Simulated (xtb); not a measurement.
Input for xtb:
```
$ xtb mol.xyz --gfn 2 --chrg 1 --opt vtight --json

# file mol.xyz
5

C     -0.40882158     0.02807817    -0.01620903
O      0.77484244    -0.42841490     0.04490422
H     -1.18737541    -0.70656373     0.00973161
H     -0.63219335     1.09213283    -0.01932851
H      1.57451774     0.08746793    -0.07046623
```

### Question
What does this run give for the total energy at the end of the optimisation, HOMO-LUMO gap?

### Answer

The total energy at the end of the optimisation comes out as -7.190573 Ha and the HOMO-LUMO gap is 3.86 eV.
